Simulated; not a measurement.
Species: Cl V. Configuration: [He] 2s2 2p5 3s2 3p2 (not the ground configuration). Calculated with a radial shooting solver on a logarithmic mesh with Libxc functionals: scalar-relativistic Kohn-Sham, PBEsol, spin-polarised, spherical densities, point nucleus; open shells are filled with parallel spins first.

Normalised radial functions P(r) = r R(r), r in bohr:

```
   r/bohr * 2s down, o 3p up (the largest magnitude, 1.59, reaches the edge; | marks zero, & curves that meet)
 0.005305                             o  *
 0.007543                             o   *
  0.01064                             o     *
  0.01513                             o       *
  0.02151                             o         *
  0.03035                             |o          *
  0.04315                             |o           *
  0.06135                             | o         *
  0.08724                             |   o   *
   0.1231                             *     o
    0.175                  *          |       o
   0.2488       *                     |       o
   0.3509  *                          |     o
    0.499      *                      o
   0.7096                *   o        |
    1.009              o          *   |
    1.423              o             *|
    2.024                    o        *
    2.877                          o  *
    4.059                             &
```

2s down: eigenvalue -338.12 eV, 1 radial node at r = 0.124 bohr, <r> = 0.435 bohr, 90 % of the charge inside 0.677 bohr. 3p up: eigenvalue -65.866 eV, 1 radial node at r = 0.499 bohr, <r> = 1.35 bohr, 90 % of the charge inside 2.03 bohr.

The run behind this needed 0.15 s of wall time on one thread (processor not recorded).
